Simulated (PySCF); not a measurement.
Species: [Bi6O8]2+, charge 2, multiplicity 1, gas phase. Level: B3LYP-D3(BJ)/def2-SVP // PBE0-D3(BJ)/def2-SVP (PySCF). B3LYP has the VWN-RPA correlation part, as in Gaussian. def2 core potentials replace the inner electrons of Bi. The geometry has Oh symmetry (within 0.05 Å) and had no frequency check at the DFT level, so a distortion to lower symmetry isn't ruled out. 1 Ha = 27.2114 eV.

```json
[
 {"state (all at the geometry of the parent)": "parent, N electrons", "total energy (Ha)": "-1889.38511"},
 {"state (all at the geometry of the parent)": "N − 1 electrons", "total energy (Ha)": "-1888.79541"},
 {"state (all at the geometry of the parent)": "N + 1 electrons", "total energy (Ha)": "-1889.66053"}
]
```

The lowest singlet excitation (Tamm–Dancoff, same level and geometry) is 4.63 eV; the HOMO lies at -14.48 eV against the vacuum level. Excitations are Tamm–Dancoff values on a coarser integration grid. The basis has no diffuse functions, so Rydberg states are missing or too high.

Work out the vertical ionisation energy, the vertical electron affinity and the fundamental gap. How much is the lowest singlet exciton bound, and how far is −ε(HOMO) from the ionisation energy?

IE = E(N − 1) − E(N) = 0.58970 Ha = 16.05 eV. EA = E(N) − E(N + 1) = 0.27542 Ha = 7.49 eV. Both are measured against an electron at rest far away. Fundamental gap IE − EA = 8.56 eV. Exciton binding = fundamental gap − S1 = 8.56 − 4.63 = 3.93 eV for the lone molecule; screening in a film lowers it. IE − (−ε(HOMO)) = 16.05 − 14.48 = 1.57 eV, which is zero for the exact functional.
